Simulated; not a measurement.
Reaction (formal exchange of groups at the Si–Sb bond): `[OH][Sb]([OH])[SiH2]S` + propane → `CCC[SiH2]S` + `[OH][SbH][OH]`

Computed with an electronic-structure code on PBE0-D4/def2-TZVP structures; ΔE is electronic, products minus reactants. CCSD(T)/CBS is the MP2 limit (def2-TZVPP, def2-QZVPP) plus CCSD(T) − MP2 in def2-TZVPP, frozen cores. DFT in def2-TZVPP. B3LYP here is the variant with VWN-RPA as its local correlation; programs differ in this. Elements past krypton have def2 core potentials. For Sb outer-core shells are correlated without core-valence functions, which leaves a few kJ/mol of doubt a bond. Each species was taken in one conformer, which may not be the lowest.

**Question.** Is it downhill or uphill in electronic energy at CCSD(T)/CBS, and by how much? (Estimate.)

**Answer.** The calculation gave: Uphill: ΔE = +37.0 kJ/mol.

**Question.** What do these levels give: ωB97X-V, PBE, r2SCAN, B3LYP, HF/def2-QZVPP, SCS-MP2/def2-QZVPP? (Best estimate.)

**Answer.** Computed: ωB97X-V 33.8, PBE 47.8, r2SCAN 40.5, B3LYP 39.9, HF/def2-QZVPP 22.7, SCS-MP2/def2-QZVPP 31.6 kJ/mol.

Largest T1 diagnostic among the species: 0.015.

In def2-TZVPP, CCSD(T) changes the Hartree–Fock value by +7.3 kJ/mol (the triples alone add +2.6 kJ/mol) and MP2 changes it by +8.3 kJ/mol. The D4 term adds +4.0 kJ/mol with B3LYP and +1.9 kJ/mol with PBE0; it sums over pairs of atoms, weighted by their polarisabilities, and B3LYP, whose exchange is more repulsive, gets the larger term.

Wall-clock times of runs on species here (6 to 15 atoms): PBE0-D4/def2-TZVPP single point (4 runs), 1.8 to 4.2 s each on 2 to 4 threads, plus one NVIDIA H100 GPU for one of the runs; PBE0-D4/def2-TZVP vibrational analysis (3 runs), 51 s to 3.5 min each on 2 to 4 threads. They ran on AMD EPYC 7R13 or Arm Neoverse V2 (where recorded). Some hosts and some GPUs were shared, so the times are rough. The program was a development build.
